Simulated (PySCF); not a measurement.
F₂Sn, charge +1, doublet (typed; the unrestricted solution is spin-contaminated), geometry from GFN2-xTB (such geometries of metal compounds can be far from the true shape) (a state made from the parent by changing its charge; the spin is typed, not shown lowest) (core potentials on Sn).

Input for PySCF:
```python
from pyscf import gto, scf

mol = gto.M(
    atom='''
Sn    0.00000000    0.00000000    0.00000000
F    -0.00000000   -0.00000000   -2.20886483
F     0.00000000    0.00000000    2.20886483
''',
    basis='def2-qzvp',
    ecp={'Sn': 'def2-qzvp'},
    charge=1,
    spin=1,
    verbose=4,
)

mf = scf.UHF(mol)
mf = mf.density_fit(auxbasis='def2-universal-jkfit')
mf.kernel()
mf.analyze()
```

Question: What does this run give for the total energy, HOMO energy, nuclear repulsion energy, <S^2>?

Answer: 
| Item | Result |
|---|---|
| total energy | -411.9768 Eh |
| HOMO energy | -17.52 eV |
| nuclear repulsion energy | 104.5722 Eh |
| <S^2> | 0.948 |

These values belong to the state on which the SCF converged, which isn't shown to be the lowest.
